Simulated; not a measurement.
Values are calculated unless marked as measured or tabulated.
Question: All-electron atom: Rg in [Rn] 5f14 6d10 7s0.5 7p0.5 (fractional occupations, a model configuration). Code: a radial shooting solver on a logarithmic mesh with Libxc functionals. Model: non-relativistic Kohn-Sham, PBE, spin-polarised, spherical densities, point nucleus; open shells are filled with parallel spins first (spin-orbit coupling, left out, can overturn this in heavy ions); relativity is left out, which matters for an element this heavy. Some entries of the table are withheld. Estimate them.

orbital  occ.  eigenvalue (eV)  <1/r> (bohr^-1)  <r> (bohr)
1s up       1        -148348.6            110.4     0.01361
1s down     1        -148348.6            110.4     0.01361
2s down     1        -26731.06            26.39     0.05656
2s up       1        -26731.06            26.39     0.05656
2p up       3        -26022.15            26.45     0.04759
2p down     3        -26022.15            26.45     0.04759
3s up       1        -7174.637            10.57      0.1388
3s down     1        -7174.636            10.57      0.1388
3p up       3        -6813.130            10.54      0.1311
3p down     3        -6813.129            10.54      0.1311
3d up       5        -6137.189            10.52      0.1127
3d down     5        -6137.188            10.52      0.1127
4s up       1        -2007.554            4.967      0.2868
4s down     1        -2007.552            4.967      0.2868
4p up       3        -1829.700            4.902      0.2837
4p down     3        -1829.698            4.902      0.2837
4d up       5        -1495.275            4.779      0.2749
4d down     5        -1495.273            4.779      0.2749
4f up       7        -1023.991            4.601      0.2534
4f down     7        -1023.990            4.601      0.2534
5s up       1        -481.4198            2.446      0.5619
5s down     1        -481.4167            2.446      0.5619
5p up       3        -403.9083            2.364      0.5754
5p down     3        -403.9048            2.364      0.5754
5d up       5        -263.1380            2.189      0.6080
5d down     5        -263.1335            2.189      0.6080
5f up       7         -83.7418            1.848      0.6984
5f down     7         -83.7360            1.848      0.6984
6s up       1         -72.2954            1.094       1.192
6s down     1         -72.2942            1.094       1.192
6p up       3         -47.2868              (1)       1.301
6p down     3         -47.2758              (2)       1.300
6d up       5          -9.4302              (3)         (4)
6d down     5          -9.3003              (5)         (6)
7s up     0.5          -4.4958           0.3441       3.613
7s down     0          -3.9254           0.3493       3.554
7p up     0.5          -1.4700           0.2361       5.314

Answer: 
(1) 6p up <1/r> (bohr^-1): 0.9954
(2) 6p down <1/r> (bohr^-1): 0.9960
(3) 6d up <1/r> (bohr^-1): 0.7298
(4) 6d up <r> (bohr): 1.778
(5) 6d down <1/r> (bohr^-1): 0.7348
(6) 6d down <r> (bohr): 1.762

Time and hardware: the calculation behind this took 0.43 s (wall time) on one thread of Arm Neoverse N1. The host was shared with other jobs, which can slow a run.
